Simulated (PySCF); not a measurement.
# Bond energies at CCSD(T)/def2-SVP beside a composite method

PySCF, lowest determinants of a PBE0 search. The composite is CCSD(T) extrapolated to the basis-set limit from two correlation-consistent sets, with core-valence (CV) and scalar-relativistic (SR) terms as its label shows; it has no spin–orbit coupling and nothing beyond (T).

| species | state (unpaired electrons) | De CCSD(T) (eV) | De composite (eV) | composite | dissociates to |
| --- | --- | --- | --- | --- | --- |
| O2 | triplet (π ↑↑) | 4.71 | 5.19 | CCSD(T)/CBS(TQ)+CV+SR | O + O |
| P2 | singlet (closed shell) | 4.03 | 5.05 | CCSD(T)/CBS(TQ)+CV+SR | P + P |
| BeI | doublet (σ ↑) | 2.04 | 2.61 | CCSD(T)/CBS(TQ)+CV | Be + I |
| ICl | singlet (closed shell) | 1.74 | 2.43 | CCSD(T)/CBS(TQ)+CV | I + Cl |
| LiI | singlet (closed shell) | 3.42 | 3.95 | CCSD(T)/CBS(TQ)+CV | Li + I |
| NaI | singlet (closed shell) | 3.06 | 3.34 | CCSD(T)/CBS(DT)+CV | Na + I |
| RbS | doublet (π ↑) | 1.90 | 2.64 | CCSD(T)/CBS(DT) | Rb + S |
| AtBr | singlet (closed shell) | 1.59 | 2.10 | CCSD(T)/CBS(TQ) | At + Br |

Problem. Does CCSD(T) bind more or less than the composite, by how much on average, and where is the difference largest?

Solution. CCSD(T)/def2-SVP binds less on average, method and basis taken together: the mean signed difference is -0.60 eV and the mean absolute one 0.60 eV; it is largest for P2 (-1.02 eV).

The molecules are drawn from runs that passed checks on state, spin purity and fit, so the hardest cases are missing and the errors look smaller than over all diatomics.

Correlated steps freeze the inner cores (2 to 19 orbitals); shallow outer-core shells are correlated. UHF and ROHF references stand side by side, which adds small steps between rows. Correlated levels converge slowly with the basis: in double zeta they bind strong bonds too weakly, by up to about 1 eV, and carry superposition errors of some tenths. Spin–orbit coupling is left out, which matters for elements this heavy, above all for dissociation energies. Where the molecule has an RHF reference, its open-shell atoms are computed with UHF. States were picked by a PBE0 search and need not be the measured ground states.
